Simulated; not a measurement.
Species: Cs I. Configuration: [Xe] 6s1 (the NIST ground configuration). Calculated with a radial shooting solver on a logarithmic mesh with Libxc functionals: scalar-relativistic Kohn-Sham, exchange-only B88, spin-unpolarised, spherical densities, finite nucleus; Fermi nuclear charge, rms radius 4.8041 fm.

Normalised radial functions P(r) = r R(r), r in bohr:

| r | 4s | 6s |
|---|---|---|
| 0.003227 | 0.1830 | 0.0183 |
| 0.004444 | 0.2273 | 0.0227 |
| 0.00612 | 0.2735 | 0.0274 |
| 0.008361 | 0.3128 | 0.0313 |
| 0.01151 | 0.3338 | 0.0334 |
| 0.01586 | 0.3139 | 0.0314 |
| 0.02166 | 0.2301 | 0.0229 |
| 0.02983 | 0.0579 | 0.0057 |
| 0.04075 | -0.1852 | -0.0187 |
| 0.05612 | -0.4389 | -0.0440 |
| 0.07729 | -0.5406 | -0.0537 |
| 0.1056 | -0.3231 | -0.0311 |
| 0.1454 | 0.2312 | 0.0251 |
| 0.2002 | 0.7551 | 0.0755 |
| 0.2736 | 0.6637 | 0.0588 |
| 0.3767 | -0.2188 | -0.0373 |
| 0.5147 | -1.1767 | -0.1157 |
| 0.7088 | -1.3762 | -0.0612 |
| 0.9761 | -0.8261 | 0.1023 |
| 1.333 | -0.2796 | 0.1961 |
| 1.836 | -0.0470 | 0.0987 |
| 2.509 | -0.0037 | -0.1366 |
| 3.455 | -0.0001 | -0.3621 |
| 4.758 | 0.0000 | -0.4525 |
| 6.5 | 0.0000 | -0.3904 |
| 8.951 | 0.0000 | -0.2330 |
| 12.33 | 0.0000 | -0.0912 |
| 16.84 | 0.0000 | -0.0222 |

4s: eigenvalue -218.99 eV, 3 radial nodes at r = 0.0324, 0.129, 0.353 bohr, <r> = 0.695 bohr, 90 % of the charge inside 1.000 bohr. 6s: eigenvalue -1.669 eV, 5 radial nodes at r = 0.0323, 0.128, 0.338, 0.806, 2.12 bohr, <r> = 5.91 bohr, 90 % of the charge inside 8.92 bohr.

Cost: the calculation behind this took 0.16 s of wall time on one thread of Arm Neoverse N1. The host was shared with other jobs, which can slow a run.
